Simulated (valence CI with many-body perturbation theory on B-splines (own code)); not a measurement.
**Run record, No LXX**

Computed by relativistic CI+MBPT: five valence electrons over a frozen Dirac-Fock core [Ar] 3d10, a basis of 6 s, 6 p, 5 d, 3 f, 1 g functions for each j, with the one-electron correlation potential Σ1 (screened to all orders), the two-electron term Σ2, the three-electron term Σ3, Breit, model QED; selected single and double excitations, second order for the rest (own B-spline code, finite nucleus).

Command, and the settings that its task file holds:

```sh
python run_cv.py task.json out
```

```
atom No  Z=102  mass_number=259  rms_radius_fm=5.8989
core [Ar] 3d10
valence 4s2 4p3
avg = 0
basis = S
breit = 1
cap = 10000
capref = 1200
cscale = 1
de = 0.0
dress = 0
eps = 2e-08
h = 0.27
hh = 1
l2 = 3
lcore = 6
maxit = 60
n2 = 5
natural = 1
nlev = 20
nno = [3, 3, 3, 2, 1]
nroot = 26
nsp = [3, 3, 2, 1, 0]
pt2 = 1
qed = 1
rpa = 1
s1 = 1
s2 = 1
s3 = 1
screen = 1
tol = 2e-05
whole = 1
```

It took 57 s on 1 thread of Arm Neoverse N1, on a shared host.

Log. The first blocks belong to the next ion, which gives the ionisation energy. Fields: 2J, parity (1 odd), roots, reference size, generating configurations, candidates as configurations/state functions, variational space P, stored matrix elements, Davidson steps; e2 is the range of second-order energies in hartree. The first line gives the box (bohr), its intervals, the orbitals and the steps of their self-consistent field. Window is the range of levels sought, series limit the energy at which the first omitted orbital would enter, core excitation an estimate of the first excitation out of the core, left out the lowest levels not solved, and shifts from estimates the range by which levels moved from their first estimate, all in cm⁻¹.

```
rmax 1.6 intervals 54 orbitals 36 references ['4s2 4p3'] scf 2 t 0.8
2J=0 par=0 roots 2 ref 22 generators 5 cand 2465/3814 P 718/1000 nnz 0 it 0
2J=0 par=0 roots 2 ref 22 generators 8 cand 2462/4106 P 1172/1722 nnz 0 it 5
   second order: generators 11 cand 3610/6612 e2 -0.00002 -0.00001
reference levels 478, estimated 81, window 7375489 1/cm; series limit 18554285, core excitation 27551813
2J=3 par=1 roots 3 ref 38 generators 7 cand 5464/44748 P 923/3549 nnz 1.4e+06 it 4
2J=3 par=1 roots 3 ref 38 generators 13 cand 8763/97717 P 1967/9999 nnz 9.9e+06 it 5
   second order: generators 29 cand 10841/130071 e2 -0.00057 -0.00009
2J=3 par=0 roots 7 ref 72 generators 10 cand 6962/60450 P 888/3595 nnz 1.4e+06 it 5
2J=3 par=0 roots 7 ref 72 generators 27 cand 12093/131762 P 2018/9998 nnz 8.5e+06 it 11
   second order: generators 38 cand 12692/154259 e2 -0.00162 -0.00046
2J=5 par=0 roots 7 ref 80 generators 10 cand 7014/69592 P 829/3593 nnz 1.4e+06 it 5
2J=5 par=0 roots 7 ref 80 generators 30 cand 13482/183165 P 1930/10000 nnz 8.7e+06 it 8
   second order: generators 39 cand 13351/208246 e2 -0.00194 -0.00091
2J=5 par=1 roots 3 ref 39 generators 7 cand 6293/56809 P 807/3553 nnz 1.4e+06 it 4
2J=5 par=1 roots 3 ref 39 generators 16 cand 9692/127167 P 1840/9997 nnz 9.2e+06 it 5
   second order: generators 31 cand 14039/209830 e2 -0.00113 -0.00033
2J=1 par=1 roots 2 ref 23 generators 7 cand 5394/27678 P 1145/3529 nnz 1.2e+06 it 4
2J=1 par=1 roots 2 ref 23 generators 11 cand 7853/51370 P 2618/9999 nnz 8.3e+06 it 5
   second order: generators 22 cand 9649/68075 e2 -0.00008 -0.00005
2J=7 par=1 roots 2 ref 31 generators 5 cand 5325/50165 P 830/3526 nnz 1.4e+06 it 5
2J=7 par=1 roots 2 ref 31 generators 13 cand 9758/129928 P 1756/9999 nnz 1e+07 it 5
   second order: generators 29 cand 14198/229907 e2 -0.00057 -0.00018
2J=1 par=0 roots 5 ref 43 generators 10 cand 8005/43348 P 1161/3555 nnz 1.2e+06 it 4
2J=1 par=0 roots 5 ref 43 generators 23 cand 10659/68010 P 2673/9993 nnz 7.7e+06 it 5
   second order: generators 36 cand 11955/88710 e2 -0.00048 -0.00017
2J=7 par=0 roots 3 ref 65 generators 3 cand 3063/31596 P 692/3540 nnz 1.7e+06 it 4
2J=7 par=0 roots 3 ref 65 generators 14 cand 10368/131424 P 1532/9977 nnz 1.1e+07 it 7
   second order: generators 24 cand 11699/168874 e2 -0.00076 -0.00051
2J=9 par=0 roots 1 ref 43 generators 1 cand 1208/12618 P 728/3540 nnz 2e+06 it 4
2J=9 par=0 roots 1 ref 43 generators 7 cand 6212/72156 P 1516/9998 nnz 1.4e+07 it 5
   second order: generators 17 cand 10110/144180 e2 -0.00010 -0.00010
left out: unestimated 10882643, estimated 8067105, shifts from estimates -197 to 2
operators 3.1
```

The Davidson iterations converged.

No measured spectrum was set against this ion. As an estimate, large intervals hold to a few tenths of a per cent, small ones and those within an open d or f shell to about a per cent. Among the levels kept, up to 420 cm⁻¹ of a level comes from second order outside the variational space, and about a tenth of that is noise between levels of different J, which matters for small intervals.

```yaml
Valence_energy: -1067.376 hartree
Ionisation_energy: "5112.9 eV (NIST: 5110 ± 50 eV (theoretical))"
Reference_configurations_for_the_orbitals: 4s2 4p3
Radial_orbitals: 36
Box_radius: 1.637 bohr
Largest_variational_space: 10000
Lowest_levels: (4s^2 4p1/2^2 4p3/2) J=3/2 0.00, (4s^2 4p1/2^2 4d3/2) J=3/2 258.70, (4s^2 4p1/2^2 4d5/2) J=5/2 377.62, (4s^2 4p1/2 4p3/2^2) J=3/2 539.84, (4s^2 4p1/2 4p3/2^2) J=5/2 547.77, (4s^2 4p1/2 4p3/2^2) J=1/2 558.90, (4s^2 4p1/2^2 4f5/2) J=5/2 657.52, (4s^2 4p1/2^2 4f7/2) J=7/2 694.63, (4s 4p1/2^2 4p3/2^2) J=5/2 721.39, (4s 4p1/2^2 4p3/2^2) J=1/2 745.69, (4s 4p1/2^2 4p3/2^2) J=3/2 747.45, (4s^2 4p1/2 4p3/2 4d3/2) J=5/2 [a] 796.50, (4s^2 4p1/2 4p3/2 4d3/2) J=3/2 [a] 798.08, (4s^2 4p1/2 4p3/2 4d3/2) J=1/2 [a] 798.09 eV
```

Levels are named by their leading jj configuration (3d3/2^4 stands for four electrons in 3d with j = 3/2), which in mixed levels can hold well under half, so a name can repeat and another be missing. Letters in brackets count levels of one name in rising energy.
